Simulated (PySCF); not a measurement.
Work out the structure from these simulated measurements.

Formula: C6H13B.

* Triplet: lowest triplet excitation (Tamm–Dancoff): 3.69 eV [TDA PBE0/def2-SVPD]
* 1H NMR: chemical shifts (computed TMS as zero) by class: 6.59 (1 H), 6.59 (1 H), 6.42 (1 H), 1.28 (4 H), 0.91 (6 H) ppm [GIAO KT2/pcSseg-1]
* Couplings: largest of the computed one-bond spin–spin couplings (means over like bonds): 13C–1H +165.2, 13C–1H +163.8, 13C–1H +145.6, 13C–1H +133.7 (×6), 13C–1H +126.4 (×4), 13C–13C +63.0, 13C–11B +63.0, 13C–11B +52.6 (×2) Hz [B3LYP/pcJ-1, spin–dipole term left out for some pairs]
* 13C NMR: chemical shifts (computed TMS as zero) by class: 140.1 (1 C), 139.5 (1 C), 19.6 (2 C), 10.2 (2 C) ppm [GIAO KT2/pcSseg-1]
* Rotational structure: rotational constants A, B, C: 2.580, 1.989, 1.278 GHz [PBE0-D3(BJ)/def2-SVP]
* NMR, other nuclei: isotropic shieldings of nuclei other than C and H, by class: 32 (1 B) ppm [GIAO KT2/pcSseg-1]
* UV, first state: lowest singlet excitation: 4.97 eV (250 nm, f = 0.004) [TDDFT PBE0/def2-SVPD]
* XPS: B1s 194.9, C1s 289.7 (×2), C1s 289.9, C1s 290.5 (×2), C1s 290.5 eV [ΔSCF SCAN, pcX-2 on the ionised atom, pcseg-1 elsewhere, spin-free X2C]

The electronic properties come from PySCF, for the isolated species, density fitting. Levels stand in brackets. Geometry: PBE0-D3(BJ)/def2-SVP, one conformer, isolated molecule. NMR values are class means; diastereotopic atoms form classes of their own.

Question: Give a SMILES that accounts for the data.

Answer: 6 carbons fall into 4 classes; from least to most shielded: carbon bonded to B, C and H (140.1 ppm), carbon bonded to C and 2 H (139.5 ppm), carbon bonded to B, C and 2 H (19.6 ppm, 2 C, up to 7.0 ppm apart in this geometry), carbon bonded to C and 3 H (10.2 ppm, 2 C, up to 2.6 ppm apart in this geometry). Hydrogen classes from least to most shielded: 1 H on a carbon bonded to C and 2 H (6.59 ppm), 1 H on a carbon bonded to B, C and H (6.59 ppm), 1 H on a carbon bonded to C and 2 H (6.42 ppm), 4 H on 2 like atoms (carbon bonded to B, C and 2 H) (1.28 ppm, a mean of values up to 0.5 ppm apart in this geometry), 6 H on 2 like atoms (carbon bonded to C and 3 H) (0.91 ppm, a mean of values up to 1.0 ppm apart in this geometry). The other shieldings belong to: 32 ppm, boron bonded to 3 C. The couplings run between: +165.2 Hz, carbon bonded to C and 2 H and its hydrogen; +163.8 Hz, carbon bonded to C and 2 H and its hydrogen; +145.6 Hz, carbon bonded to B, C and H and its hydrogen; +133.7 Hz, carbon bonded to C and 3 H and its hydrogen (with 5 like pairs); +126.4 Hz, carbon bonded to B, C and 2 H and its hydrogen (with 3 like pairs); +63.0 Hz, carbon bonded to B, C and H and carbon bonded to C and 2 H; +63.0 Hz, carbon bonded to B, C and H and boron bonded to 3 C; +52.6 Hz, carbon bonded to B, C and 2 H and boron bonded to 3 C (with 1 like pair). The core levels belong to: B1s 194.9 eV, boron bonded to 3 C; C1s 289.7 eV, carbon bonded to B, C and 2 H; C1s 289.9 eV, carbon bonded to B, C and H; C1s 290.5 eV, carbon bonded to C and 3 H; C1s 290.5 eV, carbon bonded to C and 2 H. One atom of each topological class was ionised and stands for its class. The optimised geometry has point group C1 and is an asymmetric top. Structure: BEt2(vinyl), `C=CB(CC)CC`. Computed isomers that give other values at the same levels: `C=C(C)CB(C)C` (lowest singlet excitation: 5.25 eV (236 nm, f = 0.000)). The assignments are read from this structure; whether some other isomer fits the data as well wasn't checked.

Timing: 6 timed runs behind this (inputs of 20 atoms) took 36 s to 2.8 min of wall time each (median 87 s), on one thread of Arm Neoverse V1 (where recorded). Among them: KT2/pcSseg-1 NMR shielding, 36 s; TDDFT PBE0/def2-SVPD (2 runs), 57 s to 2.4 min each; B3LYP/pcJ-1 indirect spin-spin coupling, 1.8 min; PBE0-D3(BJ)/def2-SVP geometry optimisation, 2.8 min. This isn't a like-for-like benchmark. Some hosts were shared with other jobs.
